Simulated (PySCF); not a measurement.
No²⁺ (nobelium, charge +2) across methods

[Rn] 5f14, closed-shell 1S. Computed with PySCF 2.14 in cc-pVDZ-X2C (9s8p6d4f1g, 100 functions), with the spin-free X2C one-electron Hamiltonian (Gaussian nucleus).

```
method   E (hartree)  mean ε 6s (eV)  mean ε 6p (eV)  mean ε 5f (eV)  Σ⟨r²⟩ (bohr²)   ⟨S²⟩
  PBE0     -36580.23         -81.325         -42.999         -22.848          50.93  0.000
r2SCAN     -36579.83         -79.268         -41.841         -20.604          50.98  0.000
   UHF  -36569.38660         -90.178         -47.662         -28.635          50.50  0.000
   LDA     -36560.37         -78.328         -41.432         -20.835          51.25  0.000
   PBE     -36581.68         -77.945         -41.062         -20.572          51.23  0.000
```

Spin-orbit coupling, which splits the p, d and f shells strongly at this Z, is absent.
